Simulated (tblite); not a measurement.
Here is a computed GFN2-xTB geometry (Å):
```
atom  x, y, z in Å
C1    -1.678    1.163    0.756
N2    -1.362    0.022   -0.132
C3    -1.479    0.449   -1.544
C4    -2.294   -1.088    0.133
C5     0.009   -0.401    0.117
C6     0.560   -1.581    0.517
C7     1.953   -1.334    0.568
C8     2.157   -0.033    0.198
Si9    3.707    1.054    0.036
O10    0.957    0.536   -0.077
H11   -0.984    1.979    0.566
H12   -1.585    0.857    1.797
H13   -2.695    1.505    0.573
H14   -2.492    0.793   -1.747
H15   -1.246   -0.387   -2.202
H16   -0.777    1.257   -1.742
H17   -2.209   -1.411    1.169
H18   -3.315   -0.759   -0.052
H19   -2.070   -1.929   -0.521
H20    0.069   -2.503    0.746
H21    2.707   -2.039    0.847
H22    3.766    1.861    1.252
H23    3.467    1.881   -1.144
H24    4.821    0.129   -0.108
```

Charge +1, singlet.

(1) Which heavy atoms are bonded, and with what formal order?

(2) Which species is it?

(3) Which rings does it hold (smallest set)?

(4) Classify the heavy atoms.

(5) What is the arrangement about O10?

(6) What is the arrangement about N2?

Answers

(1) C1–N2 1.48 Å (single); N2–C3 1.48 Å (single); N2–C4 1.47 Å (single); N2–C5 1.46 Å (single); C5–C6 1.36 Å (aromatic); C6–C7 1.42 Å (aromatic); C7–C8 1.37 Å (aromatic); C8–Si9 1.90 Å (single); C8–O10 1.36 Å (aromatic); C5–O10 1.35 Å (aromatic). Bonds to hydrogen (Å): C1–H11 1.09; C1–H12 1.09; C1–H13 1.09; C3–H14 1.09; C3–H15 1.09; C3–H16 1.09; C4–H17 1.09; C4–H18 1.09; C4–H19 1.09; C6–H20 1.07; C7–H21 1.07; Si9–H22 1.46; Si9–H23 1.46; Si9–H24 1.46.

(2) `C[N+](C)(C)c1ccc([SiH3])o1`, [C7H14NOSi]+. Among its features: aromatic ring with oxygen, Si–H bond and C–Si bond.

(3) C5–C6–C7–C8–O10 (5 members, 0.00 Å rms from planarity).

(4) C1/C3/C4: N-methyl carbon; N2: ammonium nitrogen; C5: aromatic carbon bearing nitrogen; C6: aromatic CH carbon; C7: aromatic CH carbon; C8: substituted aromatic carbon; Si9: SiH3 silicon; O10: furan-type oxygen.

(5) It has 2 neighbours (C8, C5) and is bent (angle 107.6°).

(6) It has 4 neighbours (C1, C3, C4, C5) and is tetrahedral (angles from 108.8° to 110.2°).

A run of the GFN2-xTB geometry optimisation behind this (24 atoms in its input) took 2.3 s of wall time on one thread of Arm Neoverse N1, with a peak memory of 0.18 GiB. The host was shared, so the time is rough.
